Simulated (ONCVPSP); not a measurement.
## How hard is this curium (Cm) ONCV potential?

```
Element                 : Cm (Z = 96)
Generator               : ONCVPSP 4.0.1
Type                    : optimised norm-conserving Vanderbilt (ONCV)
Functional              : PBE
Relativity              : scalar-relativistic
Frozen core             : [Xe] 4f14 5d10
Valence charge          : 18
Reference configuration : 5f7 6s2 6p6 6d1 7s1.5 (charge +0.5)
Partial waves           : 6s+7s: rc 2.60 bohr, ncon 3, nbas 7, qcut 3.7 1/bohr, 2 projectors; 6p: rc 2.45 bohr, ncon 3, nbas 7, qcut 5.9 1/bohr, 2 projectors, debl 1.1 Ha; 6d: rc 4.00 bohr, ncon 5, nbas 10, qcut 3.8 1/bohr, 2 projectors, debl 2 Ha; 5f: rc 1.15 bohr, ncon 5, nbas 10, qcut 8.6 1/bohr, 2 projectors, debl 2.3 Ha
Local potential         : polynomial inside 0.95 bohr (lpopt 5, dvloc0 1 Ha)
Core correction         : Teter function, fcfact 1.75, rcfact 1.3
```

Task: For each optimised wave give the share of its norm inside rc, the residual kinetic energy above qcut (Ha) and the cutoffs (Ha) for errors of 10, 1, 0.1 and 0.01 mHa per electron.

Result:

| wave | norm inside rc | residual KE | 10 mHa | 1 mHa | 0.1 mHa | 0.01 mHa |
| --- | --- | --- | --- | --- | --- | --- |
| 6s | 0.991 | 2.9e-06 | 3.1 | 4.2 | 5.0 | 5.8 |
| 7s | 0.179 | 8.4e-05 | 2.5 | 3.6 | 6.7 | 26.2 |
| 6p | 0.906 | 2.1e-07 | 4.2 | 9.1 | 12.3 | 14.3 |
| p projector 2 | 0.100 | 2.0e-07 | 3.8 | 8.3 | 12.2 | 14.4 |
| 6d | 0.815 | 1.6e-06 | 3.6 | 4.8 | 5.8 | 6.8 |
| d projector 2 | 0.180 | 9.8e-05 | 4.9 | 6.3 | 7.6 | 24.3 |
| 5f | 0.530 | 9.9e-02 | 138.2 | 301.4 | 333.2 | 388.5 |
| f projector 2 | 0.055 | 2.6e-02 | 42.3 | 86.3 | 354.2 | 400.7 |

The occupied waves need 301 Ha and 333 Ha for 1 and 0.1 mHa. Note: ghosts flagged at negative energy: s at -310.7 eV, p at -166.5 eV, d at -192.1 eV, f at -3343.6 eV; GHOST(+) flags only above 600 eV. A true bound ghost makes a file unfit for plane-wave use.

The ONCVPSP run behind this took 7.7 s of wall time on one thread (processor not recorded).
